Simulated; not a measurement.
Input (X2C-CCSD(T)/cc-pVTZ-DK):

Input:
```yaml
crystal:
  periodic: [false, false, false]
  atoms:
    - {symbol: C, position_ang: [-1.59398935, -0.83370354, -0.37739831]}
    - {symbol: C, position_ang: [-0.49357677, 0.03545247, 0.22280101]}
    - {symbol: C, position_ang: [-0.43300848, 1.41495467, -0.41984486]}
    - {symbol: C, position_ang: [0.92145471, -0.64229115, 0.12666913]}
    - {symbol: O, position_ang: [1.91351845, 0.05959811, 0.64735560]}
    - {symbol: H, position_ang: [-2.59056419, -0.38824469, -0.27109940]}
    - {symbol: H, position_ang: [-1.61277672, -1.81976512, 0.09913087]}
    - {symbol: H, position_ang: [-1.41502128, -0.99000838, -1.44735582]}
    - {symbol: H, position_ang: [-0.68524904, 0.16559733, 1.29663985]}
    - {symbol: H, position_ang: [-0.31333031, 1.32081206, -1.50685646]}
    - {symbol: H, position_ang: [0.45001133, 1.92484359, -0.02852270]}
    - {symbol: H, position_ang: [-1.33069180, 2.01690359, -0.23010263]}
    - {symbol: H, position_ang: [0.75946903, -1.67348806, 0.58478160]}
    - {symbol: H, position_ang: [1.02472484, -0.87990980, -0.98882185]}
basis:
  gaussian:
    orbitals: cc-pVTZ-DK
total_charge: -1
magnetization: {spin_polarized: false}
correlation: {method: ccsd_t, electrons: outside_noble_gas}
```

End of the output:

```
WARN dft: RAYON_NUM_THREADS=12 ignored (pool sized by the plan → 12); use --threads N
Functional definition: HF
integrals: 2.12 GiB planned
1563 factors; integrals over basis functions are off by at most 1.1e-3 eV
1.30 GiB of device memory are held for the factors and their scratch space
mean field: 1.32 GiB planned
mean field evaluation 1: about -6301.2861 eV, gradient 3.7e1 eV
mean field evaluation 2: about -6301.5318 eV, gradient 3.8e1 eV
mean field evaluation 4: about -6305.1107 eV, gradient 5.7e0 eV
mean field evaluation 8: about -6305.1954 eV, gradient 2.6e-1 eV
mean field evaluation 16: about -6301.2858 eV, gradient 3.7e1 eV
mean field -6305.19567871 eV, -231.7116673774 hartree, gradient 2.1e-6 eV, S^2 0.000000; 0 other end points of the search recorded, 0 dependent functions left out
5 core orbitals not correlated
reference -6305.19567871 eV, -231.7116673774 hartree; 16, 16 occupied and 255, 255 virtual orbitals, 1563 factors
second order -26.35997590 eV of doubles, -0.00000000 eV of singles
coupled cluster: 18.97 GiB planned
cycle   1  -26.70088059 eV  change   -3.4e-1 eV  update   1.2e-1
cycle   2  -27.30556864 eV  change   -6.0e-1 eV  update   3.7e-2
cycle   3  -27.47643501 eV  change   -1.7e-1 eV  update   2.2e-2
cycle   4  -27.47523461 eV  change    1.2e-3 eV  update   6.3e-3
cycle   5  -27.47145064 eV  change    3.8e-3 eV  update   3.9e-3
cycle   6  -27.47238248 eV  change   -9.3e-4 eV  update   1.8e-3
cycle   7  -27.47246914 eV  change   -8.7e-5 eV  update   8.1e-4
cycle   8  -27.47217923 eV  change    2.9e-4 eV  update   3.5e-4
cycle   9  -27.47213830 eV  change    4.1e-5 eV  update   1.4e-4
cycle  10  -27.47230565 eV  change   -1.7e-4 eV  update   7.2e-5
cycle  11  -27.47220739 eV  change    9.8e-5 eV  update   3.3e-5
cycle  12  -27.47219907 eV  change    8.3e-6 eV  update   1.4e-5
perturbative correction -1.12366810 eV, -0.0412940409 hartree
Total energy: -6333.79154587 eV, -232.7625461127 hartree
Relativity: scalar
```
